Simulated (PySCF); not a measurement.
B(SMe2)Cl3, C2H6BCl3S.
Bonds: B1–S2, B1–Cl11, B1–Cl12, B1–Cl13, S2–C3, S2–C4. Hydrogens: H5, H6, H7 on C3; H8, H9, H10 on C4.

Method: PBE0-D3(BJ)/def2-SVP geometry optimisation, gas phase (PySCF 2.14.0); density fitting, grid level 1; the optimiser is geomeTRIC in internal coordinates, started from a GFN2-xTB structure with every atom displaced at random (about 0.03 Å).

Step 0: E = -51218.5576 eV
```
atom  x, y, z in Å  |  force x, y, z in eV/Å
B1      0.5258    0.6477   -1.5623   -2.651   1.459   0.489
S2      0.3889    0.6329    0.5802    2.076  -0.053  -1.136
C3      0.9076   -1.0656    0.8209    3.113   0.608   0.567
C4     -1.2776    0.4293    0.8237   -3.843  -0.002   2.149
H5      0.4297   -1.7372    0.1330   -0.571  -0.481  -0.506
H6      0.7762   -1.3156    1.8743   -0.246  -0.254   0.189
H7      2.0609   -1.0827    0.6333   -1.924   0.043   0.161
H8     -1.6901   -0.3338    0.1452    0.060  -0.065   0.091
H9     -1.5588    0.1750    1.9299    0.745   0.198  -1.744
H10    -1.8585    1.3639    0.6312    0.668  -0.269  -0.149
Cl11    2.1977    0.6524   -1.9175    1.910  -0.333  -0.357
Cl12   -0.3315    2.2870   -1.9338    0.358  -0.551   0.263
Cl13   -0.5396   -0.7054   -2.1360    0.304  -0.299  -0.016
```

Step 1: E = -51219.0546 eV
```
atom  x, y, z in Å  |  force x, y, z in eV/Å
B1      0.4992    0.6765   -1.5728   -1.195   0.691   0.533
S2      0.3839    0.5966    0.5326    0.667  -0.090  -0.527
C3      0.9662   -1.0818    0.8311    0.083   0.056   0.221
C4     -1.3482    0.4412    0.8310   -1.067  -0.026   0.225
H5      0.4519   -1.7784    0.1558   -0.071  -0.016   0.056
H6      0.8377   -1.3345    1.8926   -0.149  -0.037  -0.046
H7      2.0396   -1.0846    0.6124    0.078   0.076  -0.130
H8     -1.8079   -0.3229    0.1866    0.163  -0.028  -0.050
H9     -1.5512    0.2154    1.8862    0.193  -0.090   0.069
H10    -1.8336    1.4039    0.6153    0.235   0.057  -0.148
Cl11    2.2341    0.6553   -1.9057    0.629  -0.118  -0.148
Cl12   -0.3549    2.2912   -1.8763    0.276  -0.356   0.024
Cl13   -0.4862   -0.7301   -2.1666    0.157  -0.118  -0.080
```

**Question.** Estimate the geometry and energy of step 2. (The exact step hangs on the optimiser's Hessian estimate; all steps are aligned on step 1, rigid shifts and turns removed.)

**Answer.** E = -51219.1317 eV, largest force 0.545 eV/Å
```
atom  x, y, z in Å  |  force x, y, z in eV/Å
B1      0.4695    0.6978   -1.5531   -0.368   0.125   0.383
S2      0.3857    0.5886    0.5085    0.202  -0.045  -0.185
C3      0.9699   -1.0812    0.8349   -0.210  -0.030   0.022
C4     -1.3668    0.4352    0.8319   -0.171   0.005  -0.121
H5      0.4283   -1.7848    0.1837    0.050   0.029   0.054
H6      0.8340   -1.3206    1.8987   -0.014   0.031  -0.034
H7      2.0334   -1.0818    0.5845    0.170  -0.017  -0.062
H8     -1.8067   -0.3392    0.1872    0.056   0.001  -0.019
H9     -1.5256    0.2103    1.8896    0.003  -0.019   0.176
H10    -1.8041    1.4102    0.5855   -0.028   0.031  -0.017
Cl11    2.2331    0.6536   -1.8914    0.263  -0.021  -0.068
Cl12   -0.3547    2.2918   -1.8597    0.042  -0.004  -0.051
Cl13   -0.4653   -0.7320   -2.1781    0.004  -0.086  -0.078
```

The energy changes by -0.0772 eV. The first-order estimate −F·Δx gives -0.1233 eV and the mean of the old and new forces, exact on a quadratic surface, -0.0764 eV. The step makes an angle of 55° with the force vector and moves no atom by more than 0.042 Å.

The cost below is that of the whole optimisation. The run took 70 s on one thread, Arm Neoverse V1 (aarch64), shared host with 64 logical CPUs at a one-minute load of 23, and the process peaked at 0.56 GiB of memory.
